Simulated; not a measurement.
Program: an electronic-structure code.

input.yaml

```yaml
crystal:
  periodic: [false, false, false]
  atoms:
    - { symbol: F, position_ang: [-2.89831, 0.350115, 1.000667] }
    - { symbol: C, position_ang: [-1.637524, 0.180688, 0.981441] }
    - { symbol: Br, position_ang: [-0.505209, 2.450654, 0.622091] }
    - { symbol: Al, position_ang: [-0.459206, 0.40256, -0.700335] }
    - { symbol: Si, position_ang: [1.693303, -0.80317, -0.510373] }
    - { symbol: H, position_ang: [-1.267854, 0.081892, 2.002852] }
    - { symbol: H, position_ang: [-1.341825, 0.493711, -2.002593] }
    - { symbol: H, position_ang: [1.638198, -2.140438, -1.166346] }
    - { symbol: H, position_ang: [2.058555, -1.02935, 0.917475] }
    - { symbol: H, position_ang: [2.802971, -0.037762, -1.141879] }
basis:
  gaussian: { orbitals: def2-SVP }
hamiltonian:
  xc: hf
neb:
  order_check: false
  images: 6
  f_tol: 0.05
  max_iterations: 8
  climbing: false
  final_atoms:
    - { symbol: F, position_ang: [-3.00768058, 0.2696708, 0.62765136] }
    - { symbol: C, position_ang: [-1.77072422, 0.00024639, 0.74207955] }
    - { symbol: Br, position_ang: [-0.4948867, 2.16503955, 1.31364152] }
    - { symbol: Al, position_ang: [-0.31893824, 0.64948873, -0.58212859] }
    - { symbol: Si, position_ang: [1.72301582, -0.74629782, -0.49819394] }
    - { symbol: H, position_ang: [-1.58385908, -0.45100338, 1.71735025] }
    - { symbol: H, position_ang: [-0.97603326, 1.22825381, -1.89195162] }
    - { symbol: H, position_ang: [1.85574746, -1.42515306, 0.82165147] }
    - { symbol: H, position_ang: [2.94865149, 0.06953129, -0.70813293] }
    - { symbol: H, position_ang: [1.70780631, -1.81087631, -1.53896709] }
  initial_path:
    images:
      - { positions_ang: [[-2.89831, 0.350115, 1.000667], [-1.637524, 0.180688, 0.981441], [-0.505209, 2.450654, 0.622091], [-0.459206, 0.40256, -0.700335], [1.693303, -0.80317, -0.510373], [-1.267854, 0.081892, 2.002852], [-1.341825, 0.493711, -2.002593], [1.638198, -2.140438, -1.166346], [2.058555, -1.02935, 0.917475], [2.802971, -0.037762, -1.141879]] }
      - { positions_ang: [[-2.84494111, 0.53320154, 0.89844675], [-1.59157696, 0.31106447, 0.97278921], [-0.50776757, 2.36424492, 0.91423793], [-0.46840109, 0.27912512, -0.69362217], [1.68502534, -0.80485302, -0.52813577], [-1.33789262, 0.01483897, 1.92054118], [-1.33353039, 0.33850787, -2.02297698], [1.67167569, -2.15591863, -1.12333314], [2.09275871, -0.91714433, 0.89285299], [2.71774899, -0.0141669, -1.22780001]] }
      - { positions_ang: [[-2.79157222, 0.71628808, 0.79622649], [-1.54562992, 0.44144094, 0.96413742], [-0.51032613, 2.27783584, 1.20638487], [-0.47759617, 0.15569025, -0.68690933], [1.67674768, -0.80653605, -0.54589854], [-1.40793123, -0.05221406, 1.83823036], [-1.32523579, 0.18330473, -2.04336096], [1.70515337, -2.17139927, -1.08032027], [2.12696242, -0.80493866, 0.86823098], [2.63252698, 0.00942821, -1.31372102]] }
      - { positions_ang: [[-2.73820332, 0.89937462, 0.69400624], [-1.49968288, 0.57181741, 0.95548563], [-0.5128847, 2.19142675, 1.4985318], [-0.48679126, 0.03225537, -0.6801965], [1.66847003, -0.80821907, -0.56366131], [-1.47796985, -0.11926709, 1.75591954], [-1.31694118, 0.0281016, -2.06374494], [1.73863106, -2.1868799, -1.03730741], [2.16116613, -0.69273299, 0.84360898], [2.54730497, 0.03302331, -1.39964203]] }
      - { positions_ang: [[-2.75382769, 0.88788259, 0.64071829], [-1.51871148, 0.54604004, 0.92129114], [-0.51141008, 2.15062469, 1.59732473], [-0.46675301, 0.06753091, -0.66330987], [1.67271472, -0.80009447, -0.56192145], [-1.52311343, -0.195395, 1.71513357], [-1.26468522, 0.13303628, -2.04793903], [1.76970955, -2.08469634, -0.75330777], [2.28832278, -0.53574995, 0.61137927], [2.39085287, -0.22027874, -1.4563689]] }
      - { positions_ang: [[-2.83844532, 0.681812, 0.63636265], [-1.60271573, 0.36410882, 0.86155395], [-0.50590229, 2.15542964, 1.50276366], [-0.41748142, 0.26151685, -0.63624944], [1.68948175, -0.78216226, -0.54067894], [-1.54336198, -0.28059779, 1.71587247], [-1.1684679, 0.49810879, -1.99594323], [1.79838886, -1.86484858, -0.22832136], [2.50843235, -0.33398954, 0.17154187], [2.16317068, -0.75047793, -1.48390163]] }
      - { positions_ang: [[-2.92306295, 0.4757414, 0.632007], [-1.68671997, 0.18217761, 0.80181675], [-0.5003945, 2.16023459, 1.40820259], [-0.36820983, 0.45550279, -0.60918901], [1.70624878, -0.76423004, -0.51943644], [-1.56361053, -0.36580059, 1.71661136], [-1.07225058, 0.8631813, -1.94394742], [1.82706816, -1.64500082, 0.29666506], [2.72854192, -0.13222912, -0.26829553], [1.9354885, -1.28067712, -1.51143436]] }
      - { positions_ang: [[-3.00768058, 0.2696708, 0.62765136], [-1.77072422, 0.00024639, 0.74207955], [-0.4948867, 2.16503955, 1.31364152], [-0.31893824, 0.64948873, -0.58212859], [1.72301582, -0.74629782, -0.49819394], [-1.58385908, -0.45100338, 1.71735025], [-0.97603326, 1.22825381, -1.89195162], [1.85574746, -1.42515306, 0.82165147], [2.94865149, 0.06953129, -0.70813293], [1.70780631, -1.81087631, -1.53896709]] }
  spring: -5.0
```

Run as:

```bash
$ dft run input.yaml --threads 2 --pin off --max-ram 3072MiB --backend cpu --events-out ev --progress --plain --runs-dir out
```

What does the program answer?

The program refused the input.

```
Error: invalid value for `neb.spring`: must be finite and > 0; got -5 eV/Å²
```

Timing: the run behind this (10 atoms in its input) lasted 0.04 s of wall time on 2 threads of Arm Neoverse N1. The host was shared, and the program was a development build.
